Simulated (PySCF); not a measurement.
CH₄ClGaO₂ (SMILES C[O][Ga]([OH])[Cl]), singlet, at a GFN2-xTB geometry (such geometries of metal compounds can be far from the true shape).

The PySCF input:
```python
from pyscf import gto, scf, solvent

mol = gto.Mole()
mol.atom = '''
    Ga    0.065462    0.149326    0.092040
    Cl   -0.170087   -0.620802    2.005165
    O     0.711761    1.750236   -0.219874
    H     0.982297    2.333415    0.487767
    O    -0.391572   -0.814716   -1.307374
    C    -0.303736   -0.458986   -2.681588
    H     0.343166   -1.182049   -3.184030
    H    -1.306381   -0.502377   -3.113525
    H     0.103987    0.545296   -2.823764
'''
mol.basis = '6-31g'
mol.charge = 0
mol.spin = 0
mol.verbose = 4
mol.build()

mf = scf.RHF(mol)
mf = mf.PCM()
mf.with_solvent.method = 'IEF-PCM'
mf.with_solvent.eps = 4.7113
mf.kernel()
```

What nuclear repulsion energy does HF/6-31G, IEF-PCM(chloroform) run with PySCF give?

464.3786 Eh

Give the HOMO energy at the level HF/6-31G, IEF-PCM(chloroform).

-11.99 eV

Estimate the HOMO-LUMO gap that HF/6-31G, IEF-PCM(chloroform) returns for this input.

14.04 eV

Estimate the dipole moment that HF/6-31G, IEF-PCM(chloroform) returns for this input.

2.56 D
